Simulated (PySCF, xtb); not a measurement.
C₃H₂F₄, SMILES FC(/C=C/F)(F)F.

GFN2-xTB (xtb) at its own geometry gives an orbital gap of 5.21 eV and a dipole moment of 1.52 D.

Coordinates come from a ωB97X-D3(BJ)/def2-SVP optimisation.

### Question
What does ωB97X/def2-TZVP in PySCF give? (An estimate is asked for; the answer gives what the named calculation found.)

### Answer
gap 12.52 eV (levels -10.95 and 1.57 eV), dipole 1.18 D.
